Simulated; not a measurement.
Problem. Numerical settings for neutral copernicium, [Rn] 5f14 6d10 7s2. All-electron calculation, scalar-relativistic Kohn-Sham, SCAN, spin-polarised, spherical densities, finite nucleus; meta-GGA in the generalised Kohn-Sham scheme; Fermi nuclear charge, rms radius 6.07 fm (estimated from 0.836 A^(1/3) + 0.57 fm). Program: a radial shooting solver on a logarithmic mesh with Libxc functionals. The defaults (mesh step 0.008 in ln r, mesh end at 40 bohr or more with all orbitals vanishing there, Anderson mixing 0.5 over 9 steps, residual threshold near 1e-9 with the energy settled to 1e-9 hartree or 1e-11 of itself, here a cap of 54 iterations) give E = -46916.146 hartree and 6d at -8.353 eV in 12 iterations. Run on one thread of a shared host, so times are rough (Arm Neoverse N1): 0.44 s of CPU time, 0.44 s wall, 12 iterations on 2440 mesh points. One setting is changed at a time: mesh step in ln r 0.005; mesh step in ln r 0.03; mesh step in ln r 0.012; mesh end (bohr) 12; mesh end (bohr) 1; residual threshold 0.1; residual threshold 1e-16; mixing 1; linear mixing, mixing 0.8; linear mixing, mixing 1; mixing history 3; iteration cap 3. Which runs fail to converge, and which converge to a wrong energy?

Solution. Not converged within the cap: residual threshold 1e-16; linear mixing, mixing 0.8; linear mixing, mixing 1; iteration cap 3. Settled on a wrong energy, with an occupied level pushed above zero by the early mesh end: mesh end (bohr) 1 (+535 hartree). Apart from these: settings that end as converged yet miss the energy by more than 1 mhartree: mesh step in ln r 0.03 (+0.0818 hartree).
